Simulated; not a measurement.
Computed order of ionisation of barium. At each step one electron was removed from each of the four highest sub-shells of the ion before, moves of one valence electron (up to charge 6) and the configuration listed by NIST were tried, and the lowest configuration was kept. All-electron calculation, non-relativistic Kohn-Sham, PBE, spin-polarised, spherical densities, point nucleus. Program: a radial shooting solver on a logarithmic mesh with Libxc functionals. Open shells are filled with parallel spins first.

species  lowest configuration found             NIST configuration  margin to the next tried (eV)  IE (eV)  NIST IE (eV)       kind
Ba                         [Xe] 6s2                           same                          0.355    5.004         5.212       exp.
Ba+                        [Xe] 5d1  [Xe] 6s1 lies 0.040 eV higher                          0.040    9.834        10.004       exp.
Ba2+                           [Xe]                           same                         16.977   36.069        35.844       exp.
Ba3+              [Kr] 4d10 5s2 5p5                           same                         13.052   46.943          47.0  semi-emp.
Ba4+              [Kr] 4d10 5s2 5p4                           same                         13.544   58.130            58     theory
Ba5+              [Kr] 4d10 5s2 5p3                           same                         14.056   73.277            71     theory
Ba6+              [Kr] 4d10 5s2 5p2                           same                         10.948   85.742            86     theory
Ba7+              [Kr] 4d10 5s2 5p1                           same                         12.337   98.354           101     theory
Ba8+                  [Kr] 4d10 5s2                           same                         14.016   127.07           131  semi-emp.
Ba9+                  [Kr] 4d10 5s1                           same                         80.455   142.71         146.5  semi-emp.
Ba10+                     [Kr] 4d10                           same                         82.898   244.63           241     theory
Ba11+                      [Kr] 4d9                           same                         85.490   271.91           267     theory
Ba12+                      [Kr] 4d8                           same                         86.135   299.80           296     theory
Ba13+                      [Kr] 4d7                           same                         86.735   328.27           325     theory

Reference values: NIST Atomic Spectra Database (exp. = measured, semi-emp. = semi-empirical, theory = theoretical value adopted there). Relativity is left out here, which matters for elements this heavy. Open shells are spherical and high-spin; term and fine-structure splittings are not resolved. Tried without a valid solution: [Xe] 4f1 6s1.

Timing: 15 timed runs behind this took 0.12 to 2.6 s of wall time each (median 0.14 s), on one thread (processor not recorded).
